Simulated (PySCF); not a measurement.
Isomers of C5H4ClFN2, one GFN2-xTB conformer each. Single-point energies are computed at PBE0/pcSseg-1 (PySCF, gas phase, no added dispersion term), electronic only.

**Question.** Rank them by PBE0/pcSseg-1 energy, lowest first (kcal/mol).
A. `c1(C)ncnc(F)c1Cl`
B. `c1(C)cc(c(Cl)nn1)F`

**Answer.** A (0.0), B (29.8).

As drawn, the higher has an N–N linkage, which the lower lacks. GFN2-xTB itself gives, in the same order: 0.0, 22.1. Both levels put the same isomer lowest.

**Question.** Which frontier levels, dipoles and rotational constants go with these structures?

**Answer.** 
```tsv
SMILES	HOMO (eV, PBE0/pcSseg-1)	LUMO (eV)	dipole (D)	A, B, C (MHz)
Cc1ncnc(F)c1Cl	-8.02	-1.52	2.14	1802, 1589, 849.0
Cc1cc(F)c(Cl)nn1	-7.25	-1.82	3.99	2875, 1002, 746.8
```

---

Isomers of [C6H6ClO2]- (charge -1), one GFN2-xTB conformer each. Single-point energies are computed at PBE0/pcSseg-1 (PySCF, gas phase, no added dispersion term), electronic only.

Problem. Rank them by PBE0/pcSseg-1 energy, lowest first (kcal/mol).
A. `[O:1]=[C:2]([O-:3])[C@:4]12[CH2:5][C@:6]([Cl:7])([CH2:8]1)[CH2:9]2` (charge -1) with O1–C2–C4–C5 2°
B. `[CH2:1]=[CH:2][C@@:3]1([C:4](=[O:5])[O-:6])[CH2:7][C@H:8]1[Cl:9]` (charge -1) with C1–C2–C3–C4 -108°, C2–C3–C4–O5 171°

Solution. B (0.0), A (8.8).

As drawn, the lower has a three-membered ring, which the higher lacks; the higher has a four-membered ring, which the lower lacks. GFN2-xTB itself gives, in the same order: 0.0, 0.3. Both levels put the same isomer lowest.

Run times: 4 timed runs behind this (PBE0/pcSseg-1 NMR shielding; inputs of 13 to 15 atoms) needed 20 to 75 s of wall time each, on one thread of various Arm Neoverse and Intel Xeon processors (where recorded). Some hosts were shared with other jobs.
